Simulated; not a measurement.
The numbers below are computed, except where a source is named.
All-electron atom: Fr75+ in [Ne] 3s2.

Code: a radial shooting solver on a logarithmic mesh with Libxc functionals. Model: Dirac Kohn-Sham, BLYP, spin-unpolarised, spherical densities, finite nucleus; Fermi nuclear charge, rms radius 5.6951 fm.

Energy parts (eV):
| part | energy |
|---|---|
| total | -455396.95 |
| kinetic | 569845.96 |
| electron-nucleus | -1052357.95 |
| Hartree | 32129.64 |
| exchange-correlation | -5014.59 |

Orbitals (lengths in bohr, moments of r in powers of bohr; r(90%) holds 90 % of the orbital's charge):
| orbital | occ. | eigenvalue (eV) | r(90%) | <1/r> | <r^2> |
|---|---|---|---|---|---|
| 1s1/2 | 2 | -108356.6 | 0.0272 | 111.3 | 0.0003053 |
| 2s1/2 | 2 | -25333.50 | 0.0954 | 28.22 | 0.004421 |
| 2p1/2 | 2 | -24759.20 | 0.0829 | 28.12 | 0.003065 |
| 2p3/2 | 4 | -21761.86 | 0.0949 | 21.68 | 0.004166 |
| 3s1/2 | 2 | -10384.52 | 0.216 | 11.28 | 0.02495 |

The highest occupied level is 3s1/2 at -10384.5 eV. The electron density at the nucleus is 4.073e+06 e/bohr^3. For comparison, the ionisation energy in NIST's Atomic Spectra Database is 10420 eV (theoretical). In exact Kohn-Sham theory the highest level is minus the ionisation energy, but local and semilocal functionals leave it too shallow, through self-interaction and a potential that decays too fast; potentials with the right tail come closer. The density falls to 0.001 e/bohr^3 at r = 0.44 bohr. Summed over all electrons, <r^2> = 0.08215 bohr^2, which gives a Langevin (diamagnetic) susceptibility term of -0.0651 x 10^-6 cm^3/mol.

Time and hardware: the calculation behind this took 0.06 s of wall time on one thread (processor not recorded).
